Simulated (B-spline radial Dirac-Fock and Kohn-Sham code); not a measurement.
# Photoemission from Cf⁵⁺ at 1000 eV, detector at θ = 54.7°, φ = 0°

System: Cf⁵⁺ in the configuration 1s2 2s2 2p6 3s2 3p6 3d10 4s2 4p6 4d10 4f14 5s2 5p6 5d10 5f7 6s2 6p6. These are calculated numbers from an atomic code on a B-spline grid; the model is Dirac-Hartree-Slater photoionisation with a Latter tail; cross sections with all multipoles, angular parameters from the dipole term and its interference with E2. Thresholds are orbital energies of the model. For linearly polarised light dσ/dΩ = σ/(4π) [1 + β P₂(cos θ) + (δ + γ cos²θ) sin θ cos φ], with θ from the polarisation vector and φ the angle between the beam and the projection of the electron momentum on the plane normal to the polarisation. The dipole factor is 1 + βP₂ and the non-dipole term is the rest of the bracket. Open shells are filled statistically over j.

Input file task.json (cfg lists n, l and occupation; rrms is the nuclear radius in fm):

```json
{"items": [{
  "Z": 98,
  "q": 5,
  "cfg": [[1, 0, 2], [2, 0, 2], [2, 1, 6], [3, 0, 2], [3, 1, 6], [3, 2, 10], [4, 0, 2], [4, 1, 6], [4, 2, 10], [4, 3, 14], [5, 0, 2], [5, 1, 6], [5, 2, 10], [5, 3, 7], [6, 0, 2], [6, 1, 6]],
  "A": 251,
  "rrms": 5.8435,
  "do": "xps",
  "hv": [56.9, 62.6, 156.0, 220.0, 270.0, 297.0, 300, 328.0, 400, 438.0, 454.0, 1000, 1253.6, 1486.9, 1500.0, 1750.0, 1890.0, 2630.0, 2680.0, 2984.4, 3240.0, 3690.0, 3800.0, 3890.0, 4000, 5650.0, 6000, 6870.0, 7160.0, 7400.0]
}]}
```

Run with: `python xray2_run.py task.json out`

```
subshell  threshold (eV)  σ (kb)     β      γ      δ  dipole factor  non-dipole term  dσ/dΩ (kb/sr)
   4f5/2           619.7    1030  0.48  -0.06  0.003          1.000           -0.014           80.7
   4f7/2           602.8    1340  0.52  -0.06  0.005          1.000           -0.013            105
      5s           483.2    18.5  1.19   0.62  0.008          1.001           +0.175           1.73
   5p1/2           409.4    13.2  0.52   0.44  0.046          1.000           +0.158           1.22
   5p3/2           322.2    65.8  0.81   0.31  0.036          1.001           +0.115           5.84
   5d3/2           212.4    66.7  0.53   0.23  0.036          1.000           +0.094           5.81
   5d5/2           199.1     105  0.96   0.25  0.021          1.001           +0.084           9.04
   5f5/2           76.70    50.9  0.88  -0.03  0.013          1.001           +0.003           4.06
   5f7/2           74.53    65.4  0.92  -0.03  0.016          1.001           +0.004           5.23
      6s           123.8    5.02  1.34   0.61  0.004          1.001           +0.170          0.468
   6p1/2           99.90    3.32  0.85   0.59  0.007          1.001           +0.168          0.309
   6p3/2           82.87    13.6  0.98   0.34  0.016          1.001           +0.104           1.20
```
